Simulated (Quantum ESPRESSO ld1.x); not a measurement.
All-electron atom: U XC in [He] 2s1. Method: scalar-relativistic Kohn-Sham, LDA (Slater exchange, Perdew-Zunger correlation), spin-polarised, spherical densities, point nucleus; open shells are filled with parallel spins first; computed with ld1.x of Quantum ESPRESSO 7.5.

Normalised radial functions P(r) = r R(r), r in bohr:

r           1s up  1s down  2s down
0.0005455  2.0359   2.0357   0.8239
0.0007218  2.4651   2.4649   0.9940
0.000955   2.9693   2.9690   1.1914
0.001254   3.5343   3.5340   1.4087
0.001659   4.1906   4.1903   1.6543
0.002195   4.9096   4.9093   1.9114
0.002904   5.6615   5.6612   2.1593
0.003842   6.3931   6.3929   2.3631
0.005043   7.0062   7.0062   2.4679
0.006672   7.4271   7.4273   2.4069
0.008828   7.5037   7.5042   2.0836
0.01168    7.1141   7.1149   1.4066
0.01546    6.2010   6.2017   0.3241
0.02045    4.8364   4.8367  -1.1116
0.02684    3.3016   3.3011  -2.6301
0.03552    1.8421   1.8409  -3.9130
0.04699    0.7964   0.7953  -4.4284
0.06218    0.2457   0.2451  -3.9133
0.08227    0.0485   0.0483  -2.6237
0.108      0.0057   0.0057  -1.2886
0.1429     0.0003   0.0003  -0.4064
0.189      0.0000   0.0000  -0.0736

1s up: eigenvalue -128949 eV, 0 radial nodes, <r> = 0.0136 bohr, 90 % of the charge inside 0.0252 bohr. 1s down: eigenvalue -128908 eV, 0 radial nodes, <r> = 0.0136 bohr, 90 % of the charge inside 0.0251 bohr. 2s down (empty): eigenvalue -32620 eV, 1 radial node at r = 0.0166 bohr, <r> = 0.0552 bohr, 90 % of the charge inside 0.0858 bohr.

The run behind this took 0.55 s (wall time) on one thread (processor not recorded).
